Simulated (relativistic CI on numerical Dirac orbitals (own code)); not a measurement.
# Forbidden transitions in Og LXXX

Computed by Dirac-Coulomb-Breit CI, orbitals from a KLI potential per configuration, a model potential for QED, unscaled Slater integrals (own radial code, finite nucleus).

Configurations in the expansion (outside the closed core [Ar] 3d10): 4s2 4p6 4d3, 4s2 4p6 4d2 4f, 4s2 4p5 4d4, 4s 4p6 4d4, 4s 4p6 4d3 4f, 4s2 4p6 4d 4f 5s, 4s2 4p6 4d2 5s, 4s2 4p6 4d2 5p, 4s2 4p5 4d3 5s, 4s2 4p6 4d2 5d, 4s2 4p6 4d 4f2, 4s2 4p6 4f3, 4s 4p6 4d 4f3, 4s2 4p6 4f2 5s, 4s2 4p6 4f2 5p, 4s2 4p6 4d 5s2, 4s2 4p6 4f 5s2, 4s 4p6 4d 4f 5s2, 4s2 4p6 5s2 5p. Double excitations out of closed p, d and f shells are left out; levels of such configurations are missing from the list, as are those of other unlisted configurations, and high levels can miss mixing partners. These lack a partner that the ground configuration has and come out too high: 4s2 4p5 4d3 5s, 4s2 4p6 4d2 5d.

```tsv
λ vac (nm)	Lower	Upper	Type	A (s⁻¹)	log gf
5.6090	4s2 4p6 4d3 4P_3/2 [11]	4s2 4p6 4d3 2D_5/2 [39]	M1	4.64e+07	-3.88
5.6719	4s2 4p6 4d3 4P_5/2 [12]	4s2 4p6 4d3 2D_5/2 [39]	M1	3.86e+07	-3.95
5.7862	4s2 4p6 4d3 4F_5/2 [2]	4s2 4p6 4d3 4P_3/2 [11]	M1	3.62e+07	-4.14
5.7984	4s2 4p6 4d3 4P_3/2 [11]	4s2 4p6 4d3 2P_3/2 [38]	M1	5.47e+07	-3.96
5.8167	4s2 4p6 4d3 2D_5/2 [7]	4s2 4p6 4d3 2D_3/2 [17]	M1	4.48e+07	-4.04
5.8270	4s2 4p6 4d3 4P_3/2 [3]	4s2 4p6 4d3 4P_5/2 [12]	M1	5.22e+07	-3.80
5.8626	4s2 4p6 4d3 4F_7/2 [9]	4s2 4p6 4d3 4F_9/2 [37]	M1	8.29e+07	-3.37
5.8656	4s2 4p6 4d3 4P_5/2 [12]	4s2 4p6 4d3 2P_3/2 [38]	M1	4.90e+07	-4.00
5.8855	4s2 4p6 4d3 2H_9/2 [4]	4s2 4p6 4d3 2H_11/2 [14]	M1	3.00e+07	-3.73
5.8949	4s2 4p6 4d3 4P_3/2 [3]	4s2 4p6 4d3 4P_3/2 [11]	M1	8.74e+07	-3.74
5.9484	4s2 4p6 4d3 4P_1/2 [5]	4s2 4p6 4d3 2P_1/2 [13]	M1	9.30e+07	-4.01
5.9886	4s2 4p6 4d3 4F_9/2 [10]	4s2 4p6 4d3 4F_9/2 [37]	M1	6.00e+07	-3.49
5.9935	4s2 4p6 4d3 4F_5/2 [2]	4s2 4p6 4d3 4F_7/2 [9]	M1	1.11e+08	-3.32
6.0671	4s2 4p6 4d3 2D_3/2 [1]	4s2 4p6 4d3 4P_3/2 [3]	M1	6.57e+07	-3.84
6.0951	4s2 4p6 4d3 2H_9/2 [4]	4s2 4p6 4d3 4F_9/2 [10]	M1	5.26e+07	-3.53
6.1148	4s2 4p6 4d3 2G_7/2 [6]	4s2 4p6 4d3 4F_9/2 [10]	M1	2.96e+07	-3.78
6.1868	4s2 4p6 4d3 2D_3/2 [1]	4s2 4p6 4d3 4F_5/2 [2]	M1	8.54e+07	-3.53
6.2520	4s2 4p6 4d3 2G_7/2 [6]	4s2 4p6 4d3 4F_7/2 [9]	M1	2.70e+07	-3.90
6.2677	4s2 4p6 4d3 2D_5/2 [7]	4s2 4p6 4d3 2F_5/2 [16]	M1	2.87e+07	-3.99
6.5014	4s2 4p6 4d2 4f 2I°_11/2 [43]	4s2 4p6 4d2 4f 4I°_13/2 [115]	M1	6.16e+07	-3.26
```

Terms are leading LS components. Brackets give the number of a level in order of energy, since labels repeat. The list gives strong lines, with weight on those to low levels, among the lowest 200 of 2172 levels, so that lines to higher ones, which can be the strongest, are missing. Levels whose partners in the same complex of configurations lie outside the list can be far off, and so can their lines. Rates are taken at the computed energies, electric ones in the length gauge.

At this charge energies of transitions that change n are usually good to better than 1 %, and those within a shell (Δn = 0) to a few per cent.

LS names give the leading component of a level, which can be under half, so a name can repeat, a term be missing and a line seem to break the LS rules.

Run time: the calculation behind this took 1.5 s on one thread of Arm Neoverse V2. The host was shared with other jobs.
